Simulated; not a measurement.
Species: the plutonium ion Pu23+. Configuration: [Kr] 4d10 4f14 5s1.5 5p6 5d3.5 (fractional occupations, a model configuration). Calculated with a radial shooting solver on a logarithmic mesh with Libxc functionals: scalar-relativistic Kohn-Sham, exchange-only LDA, spin-polarised, spherical densities, point nucleus; open shells are filled with parallel spins first (spin-orbit coupling, left out, can overturn this in heavy ions).

Normalised radial functions P(r) = r R(r), r in bohr:

r           4f up    5s up    5p up
0.0009054  0.0000   0.1597   0.0055
0.001037   0.0000   0.1735   0.0068
0.001188   0.0000   0.1881   0.0084
0.001351   0.0000   0.2023   0.0104
0.001547   0.0000   0.2179   0.0128
0.001773   0.0000   0.2338   0.0159
0.002015   0.0000   0.2489   0.0195
0.002309   0.0000   0.2645   0.0241
0.002624   0.0000   0.2786   0.0294
0.003006   0.0000   0.2922   0.0363
0.003444   0.0000   0.3038   0.0448
0.003914   0.0000   0.3122   0.0544
0.004485   0.0000   0.3173   0.0667
0.005138   0.0000   0.3174   0.0816
0.005839   0.0001   0.3117   0.0983
0.00669    0.0001   0.2982   0.1193
0.007604   0.0002   0.2770   0.1423
0.008711   0.0003   0.2443   0.1706
0.009981   0.0004   0.1997   0.2030
0.01134    0.0007   0.1462   0.2369
0.013      0.0011   0.0769   0.2762
0.01477    0.0018   0.0007   0.3153
0.01692    0.0028  -0.0899   0.3571
0.01939    0.0046  -0.1863   0.3966
0.02204    0.0071  -0.2769   0.4281
0.02525    0.0112  -0.3649   0.4507
0.02892    0.0176  -0.4338   0.4561
0.03287    0.0267  -0.4704   0.4393
0.03766    0.0410  -0.4671   0.3918
0.0428     0.0609  -0.4152   0.3143
0.04904    0.0914  -0.3023   0.1947
0.05618    0.1349  -0.1322   0.0394
0.06386    0.1917   0.0679  -0.1307
0.07316    0.2731   0.2973  -0.3188
0.08382    0.3806   0.5046  -0.4871
0.09526    0.5088   0.6363  -0.5966
0.1091     0.6751   0.6641  -0.6271
0.124      0.8578   0.5562  -0.5506
0.1421     1.0725   0.2962  -0.3483
0.1628     1.2948  -0.0764  -0.0403
0.1851     1.4929  -0.4583   0.2994
0.212      1.6682  -0.7930   0.6360
0.241      1.7778  -0.9436   0.8474
0.2761     1.8154  -0.8553   0.8825
0.3163     1.7608  -0.5006   0.6827
0.3595     1.6271   0.0169   0.2968
0.4118     1.4124   0.6373  -0.2465
0.4718     1.1492   1.1776  -0.8052
0.5363     0.8866   1.4961  -1.2266
0.6144     0.6227   1.5730  -1.4684
0.6983     0.4111   1.4180  -1.4702
0.8        0.2393   1.0971  -1.2671
0.9166     0.1238   0.7304  -0.9424
1.042      0.0588   0.4312  -0.6214
1.193      0.0229   0.2087  -0.3413
1.367      0.0074   0.0836  -0.1572
1.554      0.0021   0.0292  -0.0634
1.78       0.0005   0.0076  -0.0195
2.024      0.0001   0.0017  -0.0051
2.318      0.0000   0.0003  -0.0010

4f up: eigenvalue -950.98 eV, 0 radial nodes, <r> = 0.335 bohr, 90 % of the charge inside 0.515 bohr. 5s up: eigenvalue -843.72 eV, 4 radial nodes at r = 0.0148, 0.0613, 0.159, 0.358 bohr, <r> = 0.614 bohr, 90 % of the charge inside 0.858 bohr. 5p up: eigenvalue -718.83 eV, 3 radial nodes at r = 0.0579, 0.165, 0.388 bohr, <r> = 0.674 bohr, 90 % of the charge inside 0.946 bohr.

Cost: the calculation behind this took 0.58 s (wall time) on one thread of Intel Xeon Platinum 8259CL. The host was shared with other jobs, which can slow a run.
